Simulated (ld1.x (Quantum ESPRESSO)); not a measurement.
## Building the TM potential for berkelium (PBEsol, scalar-relativistic).

```
Element                 : berkelium
Generator               : ld1.x (Quantum ESPRESSO) 7.5
Type                    : norm-conserving Troullier–Martins (Kleinman–Bylander form)
Functional              : PBEsol
Relativity              : scalar-relativistic
Frozen core             : [Rn]
Valence charge          : 11
Reference configuration : 5f9 6d0 7s2 7p0
Partial waves           : 7s (bound): rc 3.15 bohr; 7p (bound, empty): rc 4.20 bohr; 6d (bound, empty): rc 4.20 bohr; 5f (bound): rc 1.15 bohr
Local potential         : all-electron potential smoothed inside 3.15 bohr (lloc = -2)
Core correction         : Bessel-smoothed model core inside 1.15 bohr
```

Calculated quality:

| Quantity | Value |
| --- | --- |
| Cutoffs needed | 160 Ry and 200 Ry (the cutoffs (Ry, on a coarse ladder) from which the occupation-weighted sum of valence levels, in a spherical-Bessel basis at the reference potential, stays within 10 and 1 mRy of its value at 400 Ry) |
| Ghost test | no extra level below or beside the all-electron valence levels (s, p, d, f tested) (spherical-Bessel basis up to 400 Ry, 20 bohr box) |
| Largest excitation error | -1160 meV (all-electron minus pseudo) for 5f8 6d0 7s0 7p0, out of 7 test configurations |

Generation and tests took about 2.2 s on one core of a shared server CPU.
